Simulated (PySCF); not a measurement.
Isomers of C8H14O, from PBE0-D3(BJ)/def2-SVP geometry optimisation, gas phase in PySCF. One conformer each, no zero-point energy, no frequencies.

**Question.** Which isomer lies lowest at this level?
A. `[CH2:1]=[CH:2]/[CH:3]=[C:4](/[CH3:5])[O:6][CH:7]([CH3:8])[CH3:9]` with C1–C2–C3–C4 179°, C3–C4–O6–C7 142°, C4–O6–C7–C8 169°: A = 2388, B = 933.7, C = 788.7 MHz, dipole 2.50 D
B. `[CH3:1][C@@H:2]1[CH2:3][C@:4]12[CH2:5][CH2:6][CH2:7][C@H:8]2[OH:9]` with C7–C8–O9–H 57°, C1–C2–C3–C4 -112°, C2–C3–C4–C5 113°, C3–C4–C5–C6 146°, C4–C5–C6–C7 -28°: A = 2374, B = 1426, C = 1041 MHz, dipole 1.53 D
C. `[CH2:1]=[C:2]([CH2:3][CH3:4])[C:5](=[CH2:6])[CH2:7][O:8][CH3:9]` with C1–C2–C3–C4 100°, C1–C2–C5–C6 178°, C2–C5–C7–O8 172°, C5–C7–O8–C9 -85°: A = 3228, B = 864.8, C = 754.2 MHz, dipole 1.12 D
D. `[CH2:1]=[CH:2][O:3][C:4](=[CH2:5])[C:6]([CH3:7])([CH3:8])[CH3:9]` with C1–C2–O3–C4 149°, C2–O3–C4–C5 -22°: A = 2875, B = 1019, C = 914.7 MHz, dipole 0.63 D
E. `[CH2:1]=[C:2](/[CH:3]=[CH:4]/[CH3:5])[O:6][CH:7]([CH3:8])[CH3:9]` with C1–C2–C3–C4 179°, C1–C2–O6–C7 0°, C2–O6–C7–C8 157°: A = 2701, B = 854.3, C = 718.2 MHz, dipole 0.74 D

**Answer.** B. That is `C[C@@H]1C[C@]12CCC[C@H]2O`, 14.3 kcal/mol below the next.

| SMILES | mapped SMILES | E (Eh) | relative (kcal/mol) | relative (kJ/mol) | dipole (D) |
| --- | --- | --- | --- | --- | --- |
| C[C@@H]1C[C@]12CCC[C@H]2O | [CH3:1][C@@H:2]1[CH2:3][C@:4]12[CH2:5][CH2:6][CH2:7][C@H:8]2[OH:9] | -387.76485 | 0.0 | 0.0 | 1.53 |
| C=C(/C=C/C)OC(C)C | [CH2:1]=[C:2](/[CH:3]=[CH:4]/[CH3:5])[O:6][CH:7]([CH3:8])[CH3:9] | -387.74210 | 14.3 | 59.7 | 0.74 |
| C=C/C=C(/C)OC(C)C | [CH2:1]=[CH:2]/[CH:3]=[C:4](/[CH3:5])[O:6][CH:7]([CH3:8])[CH3:9] | -387.74017 | 15.5 | 64.8 | 2.50 |
| C=COC(=C)C(C)(C)C | [CH2:1]=[CH:2][O:3][C:4](=[CH2:5])[C:6]([CH3:7])([CH3:8])[CH3:9] | -387.73173 | 20.8 | 87.0 | 0.63 |
| C=C(CC)C(=C)COC | [CH2:1]=[C:2]([CH2:3][CH3:4])[C:5](=[CH2:6])[CH2:7][O:8][CH3:9] | -387.71772 | 29.6 | 123.8 | 1.12 |

As drawn, the lowest has a three-membered ring, an O–H bond and a quaternary carbon, which the highest lacks; the highest has a C=C bond outside aromatic rings, which the lowest lacks.

Cost: 5 timed runs behind this (PBE0-D3(BJ)/def2-SVP geometry optimisation; inputs of 23 atoms) needed 1.7 to 6.3 min of wall time each (median 3.8 min), on one thread of Arm Neoverse N1 or Arm Neoverse V1 (where recorded). Some hosts were shared, so the times are rough.
